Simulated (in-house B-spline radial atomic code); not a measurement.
Orbital energies and mean radii along the 82-electron series, configuration [Xe] 4f14 5d10 5f2 6s2. The effective charge is n√(-2ε), a non-relativistic measure. Computed with a radial B-spline atomic code at the basis-set limit: non-relativistic Hartree-Fock, average of the configuration, point nuclei.

For ions that NIST doesn't list, the configuration is carried over from the isoelectronic series.

This level leaves out relativity, spin-orbit splitting included, which matters for heavy ions.

| ion | Z | energy of 6s (Eh) | mean radius of 6s (bohr) | energy of 4p (Eh) | mean radius of 4p (bohr) | effective charge of 6s |
| --- | --- | --- | --- | --- | --- | --- |
| Bk15+ | 97 | -9.6805 | 1.2867 | -55.909 | 0.33784 | 26.401 |
| Cf16+ | 98 | -10.575 | 1.2501 | -58.616 | 0.3331 | 27.594 |
| Es17+ | 99 | -11.501 | 1.2158 | -61.391 | 0.32848 | 28.776 |
| Fm18+ | 100 | -12.457 | 1.1837 | -64.235 | 0.32398 | 29.949 |
| Md19+ | 101 | -13.444 | 1.1535 | -67.146 | 0.3196 | 31.112 |
| No20+ | 102 | ? | ? | ? | ? | ? |
| Lr21+ | 103 | ? | ? | ? | ? | ? |
| Rf22+ | 104 | -16.587 | 1.0727 | -76.281 | 0.30711 | 34.558 |
| Db23+ | 105 | ? | ? | ? | ? | ? |
| Sg24+ | 106 | -18.832 | 1.0257 | -82.703 | 0.29929 | 36.823 |
| Bh25+ | 107 | -19.999 | 1.0038 | -86.013 | 0.29552 | 37.946 |
| Hs26+ | 108 | -21.196 | 0.98303 | -89.388 | 0.29184 | 39.065 |
| Mt27+ | 109 | -22.422 | 0.96317 | -92.829 | 0.28825 | 40.179 |
| Ds28+ | 110 | -23.677 | 0.94418 | -96.335 | 0.28475 | 41.289 |
| Rg29+ | 111 | -24.962 | 0.926 | -99.906 | 0.28133 | 42.394 |
| Cn30+ | 112 | -26.276 | 0.90859 | -103.54 | 0.27798 | 43.495 |
| Fl32+ | 114 | -28.99 | 0.87584 | -111.01 | 0.27152 | 45.687 |
| Mc33+ | 115 | -30.391 | 0.86042 | -114.84 | 0.2684 | 46.778 |
| Lv34+ | 116 | -31.821 | 0.84558 | -118.73 | 0.26535 | 47.866 |
| Ts35+ | 117 | -33.28 | 0.83128 | -122.69 | 0.26236 | 48.951 |
| Og36+ | 118 | -34.768 | 0.81751 | -126.72 | 0.25944 | 50.033 |

Q: Fill in the row of No20+.

A: energy of 6s (Eh): -14.462; mean radius of 6s (bohr): 1.1251; energy of 4p (Eh): -70.124; mean radius of 4p (bohr): 0.31533; effective charge of 6s: 32.268.

Q: Fill in the row of Lr21+.

A: energy of 6s (Eh): -15.509; mean radius of 6s (bohr): 1.0982; energy of 4p (Eh): -73.17; mean radius of 4p (bohr): 0.31116; effective charge of 6s: 33.417.

Q: Fill in the row of Db23+.

A: energy of 6s (Eh): -17.695; mean radius of 6s (bohr): 1.0486; energy of 4p (Eh): -79.459; mean radius of 4p (bohr): 0.30315; effective charge of 6s: 35.693.

Q: How does the screening of 6s change?

A: Z less the effective charge goes from 70.60 at Z = 97 to 67.97 at Z = 118.

Cost: 21 timed runs behind this needed 0.07 to 0.14 s of wall time each (median 0.12 s), on one thread (processor not recorded).
